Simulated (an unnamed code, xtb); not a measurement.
One start relaxed at several levels (xtb for GFN2-xTB, else the unnamed code in def2-TZVP with def2 ECPs; correlated levels with the program's default frozen cores; the unnamed code runs restricted): InH3, start shape: T-shaped.

```xyz
4

In     0.0225    -0.3143     0.2885
H      0.5506     0.8051     1.4668
H     -0.5055    -1.4337    -0.8898
H     -0.0676     0.9428    -0.8654
```
Charge 0, spin multiplicity 1.

Bonds are judged by distance (1.2 times the sum of covalent radii, 1.32 for bridging hydrogen, 1.5 where pieces are held stiffly; atoms across a flat four-ring of two O, N, S or halogen bridges, and doubly bridged s-block atoms, are not joined).

| level | first stationary point | lowering from it (kcal/mol) | final structure | point group | In–H bonds (Å) | lowest mode (cm⁻¹) | rough cost (core-s, shared machine) |
|---|---|---|---|---|---|---|---|
| GFN2-xTB | minimum | 0.0 | same bonds, trigonal planar | D3h | 1.719 | 502 | - |
| HF | minimum | 0.0 | same bonds, trigonal planar | D3h | 1.735 | 643 | 10 |
| MP2 | minimum | 0.0 | same bonds, trigonal planar | D3h | 1.707 | 628 | 20 |
| CCSD(T) | minimum | 0.0 | same bonds, trigonal planar | D3h | [?] | [?] | 80 |

Estimate the withheld CCSD(T) entries.


- CCSD(T), In–H bonds (Å): 1.722
- CCSD(T), lowest mode (cm⁻¹): 614

CCSD(T): Frozen orbitals beyond the core potentials: 4.
